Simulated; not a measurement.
Results of a calculation; reference values are marked as such.
The actinium ion Ac16+, 73 electrons, occupied as [Xe] 4f14 5d5 (the NIST ground configuration).

Code: a radial shooting solver on a logarithmic mesh with Libxc functionals. Model: scalar-relativistic Kohn-Sham, LDA (Slater exchange, VWN5 correlation), spin-polarised, spherical densities, finite nucleus; open shells are filled with parallel spins first (spin-orbit coupling, left out, can overturn this in heavy ions); Fermi nuclear charge, rms radius 5.6697 fm.

Energy parts (hartree):
| part | energy |
|---|---|
| total | -25596.5067 |
| kinetic | 29683.4920 |
| electron-nucleus | -63640.7355 |
| Hartree | 8781.3184 |
| exchange-correlation | -420.5815 |

Orbitals (lengths in bohr, moments of r in powers of bohr; <r^-3> diverges for s and p1/2; r(90%) holds 90 % of the orbital's charge):
orbital  occ.  eigenvalue (hartree)  r(90%)      <r^2>  <r^-3>
1s up       1             -3940.141  0.0265  0.0002876       -
1s down     1             -3940.140  0.0265  0.0002876       -
2s up       1             -736.6973  0.0940   0.004315       -
2s down     1             -736.6578  0.0940   0.004315       -
2p up       3             -621.1077  0.0909   0.003792   41280
2p down     3             -621.0733  0.0909   0.003792   41280
3s up       1             -191.9769   0.228    0.02764       -
3s down     1             -191.9548   0.228    0.02764       -
3p up       3             -159.5852   0.238    0.02926    9887
3p down     3             -159.5620   0.237    0.02926    9887
3d up       5             -129.9221   0.223    0.02430    1132
3d down     5             -129.8904   0.223    0.02430    1132
4s up       1             -55.81834   0.483     0.1285       -
4s down     1             -55.77837   0.483     0.1284       -
4p up       3             -45.19183   0.523     0.1487    2565
4p down     3             -45.15129   0.523     0.1485    2565
4d up       5             -33.98481   0.557     0.1627   266.1
4d down     5             -33.93755   0.556     0.1624   266.3
4f up       7             -21.92217   0.583     0.1651   58.58
4f down     7             -21.87051   0.581     0.1643   58.75
5s up       1             -20.07891   0.978     0.5401       -
5s down     1             -19.89076   0.975     0.5370       -
5p up       3             -16.68741    1.08     0.6608   640.6
5p down     3             -16.47673    1.08     0.6584   647.0
5d up       5             -12.88105    1.24     0.8432   59.61
5d down     0             -12.66073    1.24     0.8445   59.84
6s up       0              -9.94591    1.76      1.798       -
6s down     0              -9.79859    1.77      1.825       -
6p up       0              -8.62951    1.94      2.180   229.5
6p down     0              -8.50914    1.96      2.220   222.9

The highest occupied level is 5d up at -350.51 eV. Summed over all electrons, <r^2> = 14.84 bohr^2, which gives a Langevin (diamagnetic) susceptibility term of -11.8 x 10^-6 cm^3/mol. For comparison, the ionisation energy in NIST's Atomic Spectra Database is 355 eV (theoretical). In exact Kohn-Sham theory the highest level is minus the ionisation energy, but local and semilocal functionals leave it too shallow, through self-interaction and a potential that decays too fast; potentials with the right tail come closer. Spin moment in Bohr magnetons: 5. The spin density at the nucleus is -75.83 e/bohr^3 (1s -3.55, 2s -14.19, 3s -0.78, 4s 7.20, 5s -64.51). The electron density at the nucleus is 5.285e+06 e/bohr^3 (large components only). The density falls to 0.001 e/bohr^3 at r = 1.95 bohr.

Time and hardware: the run behind this took 0.24 s (wall time) on one thread (processor not recorded).
